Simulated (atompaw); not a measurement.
# Logarithmic derivatives: praseodymium (Pr), PAW (atompaw)

atompaw 4.2.0.5 input, output lines left out:

```
Pr 59
GGA-PBE scalarrelativistic loggrid 2001 logderivrange -5 5 251
6 6 5 4 0 0
6 1 0
5 2 0
4 3 3
0 0 0
c
c
c
c
v
v
c
c
c
v
v
c
c
v
v
3
3.00 2.60 2.45 2.30
n
n
y
0.55
n
y
2.7
n
custom polynom vanderbiltortho besselshape
bessel
1.62
2.90
2.30
3.00
3.00
3.00
1.60
1.60
```

The phase is arctan(r·u′/u) with u = r·R(r), unwrapped; energies in Ry, scanned from -5 to 5 Ry. A pole is an energy at which the radial function vanishes at the test radius. The pseudo phase is shifted by a multiple of π to meet the all-electron one at the reference energy, and phase errors are pseudo minus all-electron; the curves can meet again beyond the range given. Levels narrower than the energy grid can be missing from the lists of poles.

```json
{"channel": "s", "radius (bohr)": "3.02", "reference energy (Ry)": "-0.25", "poles, all-electron": "-2.79, 2.77", "poles, pseudo": "-2.79, 2.43", "unbroken range about the reference energy with phases within 0.05 rad": "below 2.8", "phase error 1 Ry above the reference energy (rad)": "-0.014"}
{"channel": "p", "radius (bohr)": "3.02", "reference energy (Ry)": "-0.09", "poles, all-electron": "-1.36, 3.99", "poles, pseudo": "-1.36, 3.97", "unbroken range about the reference energy with phases within 0.05 rad": "the whole range", "phase error 1 Ry above the reference energy (rad)": "-0.000"}
{"channel": "d", "radius (bohr)": "3.02", "reference energy (Ry)": "-0.15", "poles, all-electron": "0.71", "poles, pseudo": "0.71", "unbroken range about the reference energy with phases within 0.05 rad": "the whole range", "phase error 1 Ry above the reference energy (rad)": "+0.000"}
{"channel": "f", "radius (bohr)": "3.02", "reference energy (Ry)": "-0.09", "poles, all-electron": "-0.02, 3.34", "poles, pseudo": "-0.02, 3.34", "unbroken range about the reference energy with phases within 0.05 rad": "the whole range", "phase error 1 Ry above the reference energy (rad)": "+0.008"}
```

Phases in the s channel:

```
E (Ry)  all-electron  pseudo
 -5.00         1.402   1.402
 -4.76         1.396   1.395
 -4.52         1.388   1.388
 -4.28         1.380   1.379
 -4.04         1.369   1.369
 -3.80         1.355   1.354
 -3.56         1.333   1.333
 -3.32         1.293   1.293
 -3.08         1.144   1.143
 -2.84        -1.465  -1.465
 -2.60        -1.697  -1.698
 -2.36        -1.749  -1.750
 -2.12        -1.781  -1.781
 -1.88        -1.808  -1.809
 -1.64        -1.836  -1.837
 -1.40        -1.868  -1.868
 -1.16        -1.907  -1.908
 -0.92        -1.958  -1.959
 -0.68        -2.030  -2.031
 -0.44        -2.140  -2.140
 -0.20        -2.324  -2.324
  0.04        -2.661  -2.662
  0.28        -3.232  -3.239
  0.52        -3.812  -3.824
  0.76        -4.158  -4.172
  1.00        -4.346  -4.360
  1.24        -4.458  -4.473
  1.48        -4.532  -4.548
  1.72        -4.585  -4.603
  1.96        -4.624  -4.646
  2.20        -4.656  -4.681
  2.44        -4.682  -4.714
  2.68        -4.705  -4.745
  2.92        -4.725  -4.779
  3.16        -4.745  -4.819
  3.40        -4.763  -4.874
  3.64        -4.781  -4.966
  3.88        -4.800  -5.184
  4.12        -4.821  -6.093
  4.36        -4.843  -7.306
  4.60        -4.869  -7.591
  4.84        -4.901  -7.697
```

Time and hardware: the atompaw run behind this took 72 s of wall time on one thread (processor not recorded).
